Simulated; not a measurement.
Reactions of `CC[SiH2]CC`.

Program: an electronic-structure code. Geometries: PBE0-D4/def2-TZVP. ΔE: electronic, gas phase. CCSD(T)/CBS is the MP2 limit (def2-TZVPP, def2-QZVPP) plus CCSD(T) − MP2 in def2-TZVPP, frozen cores. This one scheme is used for every species, atoms too. For atomizations the MP2-based limit and the directly extrapolated one differ by several kJ/mol either way, and by 10 to 25 for some Ge, Se and Sn compounds, so smaller differences from it don't rank the levels. DFT in def2-TZVPP. No spin–orbit coupling; open shells (•) take unrestricted orbitals. Spin–orbit coupling would lower the free atoms: a little for C, Si. def2 core potentials past Kr. Bonds to Ge, I, Te are less sure, by a few kJ/mol each and by 10 to 20 or more in all where they break to atoms, as the def2 sets lack core-valence functions. Scalar relativity is left out up to krypton. One conformer a species, not always the lowest.

```
                                                    reaction  r2SCAN-D4 (eV)
                `CC[SiH2]CC` + H₂Te → `CC[SiH2][TeH]` + `CC`           -0.79
                     `CC[SiH2]CC` + H₂O → `CC[SiH2]CO` + CH₄            0.53
                      `CC[SiH2]CC` + HI → `CC[SiH2]I` + `CC`           -1.07
                           `CC[SiH2]CC` → `CC[SiH3]` + `C=C`            1.53
`CC[SiH2]CC` + `B[NH][GeH3]` → `B[N]([GeH3])CC` + `CC[SiH3]`            0.59
               `CC[SiH2]CC` + `C#CF` → `CCC#CF` + `CC[SiH3]`            0.12
               `CC[SiH2]CC` + `SCCS` → `CSCCS` + `CC[SiH2]C`           -0.10
                     `CC[SiH2]CC` + H₂S → `CC[SiH2]S` + `CC`           -0.76
                     `CC[SiH2]CC` + PH₃ → `CC[SiH2]P` + `CC`           -0.36
                           `CC[SiH2]CC` → 4 C• + 12 H• + Si•           65.85
```

Task: Give the CCSD(T)/CBS values in the same order. (An estimate is asked.)

Result: the program gave: -0.81, 0.65, -1.08, 1.43, 0.56, 0.16, -0.07, -0.72, -0.32, 65.78 eV.

Largest T1 diagnostic: 0.013, for `C#CF`.

Wall times of runs on species here (2 to 17 atoms): PBE0-D4/def2-TZVPP single point (22 runs), 0.2 to 6.5 s each on 2 to 4 threads, plus one NVIDIA H100 GPU for one of the runs; PBE0-D4/def2-TZVP vibrational analysis (18 runs), 0.8 s to 3.5 min each on 2 to 4 threads, plus one NVIDIA H100 GPU for one of the runs. They ran on various AMD EPYC, Arm Neoverse and Intel Xeon processors (where recorded). Some hosts and some GPUs were shared, and the program was a development build.
